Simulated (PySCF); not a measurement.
**Fine-structure interval of Ra⁷⁵⁺ by level of theory**

Ra⁷⁵⁺ [Ne] 3s2 3p1 [3p1/2^1, M_J = 1/2] → Ra⁷⁵⁺ [Ne] 3s2 3p1 [3p3/2^1, M_J = 3/2], as a difference of total energies. Calculation: PySCF 2.14, in an even-tempered Gaussian basis (17 s from 29 bohr⁻², ratio 2.4; 14 p from 38 bohr⁻², ratio 2.4; 4 d from 120 bohr⁻², ratio 2.6; 4 f from 180 bohr⁻², ratio 2.6); the two-component X2C-1e Hamiltonian. Correlated levels: 1s2 frozen; the 44 highest virtual spinors dropped. "Screened" scales the spin-orbit matrix elements by Boettger's factors to mimic the two-electron term; Breit and QED terms are absent.

```json
{"method": "GHF (screened spin-orbit)", "fine-structure interval (cm⁻¹)": "6883900"}
{"method": "GMP2 (screened spin-orbit)", "fine-structure interval (cm⁻¹)": "6874600"}
{"method": "GHF (bare spin-orbit)", "fine-structure interval (cm⁻¹)": "7072300"}
```
